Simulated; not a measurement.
Removal energies from the roentgenium ion Rg2+, [Rn] 5f14 6d8 7s1, by Delta-SCF beside the eigenvalue of the level emptied. All-electron calculation, scalar-relativistic Kohn-Sham, LDA (Slater exchange, Perdew-Wang correlation), spin-polarised, spherical densities, finite nucleus; Fermi nuclear charge, rms radius of each element as measured or else 0.836 A^(1/3) + 0.57 fm. Program: a radial shooting solver on a logarithmic mesh with Libxc functionals. Open shells are filled with parallel spins first.

| removed from | final configuration | Delta-SCF (eV) | -eigenvalue (eV) |
|---|---|---|---|
| 7s | [Rn] 5f14 6d8 | 32.283 | 27.695 |
| 6d | [Rn] 5f14 6d7 7s1 | 32.343 | 26.643 |
| 6p | [Hg] 5f14 6p5 6d8 7s1 | 85.378 | 78.399 |
| 5f | [Rn] 5f13 6d8 7s1 | 95.900 | 86.027 |

Run times: 5 timed runs behind this needed 0.44 to 0.5 s of wall time each (median 0.49 s), on one thread (processor not recorded).
